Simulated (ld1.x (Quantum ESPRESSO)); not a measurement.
Building the TM potential for indium (In) (PBE, scalar-relativistic).

```
Element                 : In (Z = 49)
Generator               : ld1.x (Quantum ESPRESSO) 7.5
Type                    : norm-conserving Troullier–Martins (Kleinman–Bylander form)
Functional              : PBE
Relativity              : scalar-relativistic
Frozen core             : [Kr] 4d10
Valence charge          : 3
Reference configuration : 5s2 5p1
Partial waves           : 5s (bound): rc 1.75 bohr; 5p (bound): rc 2.20 bohr
Local potential         : all-electron potential smoothed inside 2.00 bohr (lloc = -1)
Core correction         : none
```

All-electron outer shells of the reference configuration (PBE, scalar-relativistic, ld1.x):

```
shell  level (eV)  outermost node (bohr)  outermost maximum (bohr)
   4p      -78.13                   0.42                      0.82
   4d      -18.62                   0.40                      0.94
   5s       -8.21                   1.02                      2.16
   5p       -2.52                   1.14                      2.85
```

What the tests gave:

- Cutoffs needed: 21 Ry and 50 Ry (the cutoffs (Ry, on a coarse ladder) from which the occupation-weighted sum of valence levels, in a spherical-Bessel basis at the reference potential, stays within 10 and 1 mRy of its value at 400 Ry)
- Ghost test: ghost state, extra bound levels that the all-electron valence spectrum of the same l lacks: s at -2.40 eV; a true bound ghost makes a file unfit for plane-wave use (spherical-Bessel basis up to 400 Ry, 20 bohr box)
- Configuration tests: 2 of 7 tests not solved or not reliable

Generation and tests took about 1.7 s on one core of a shared server CPU.
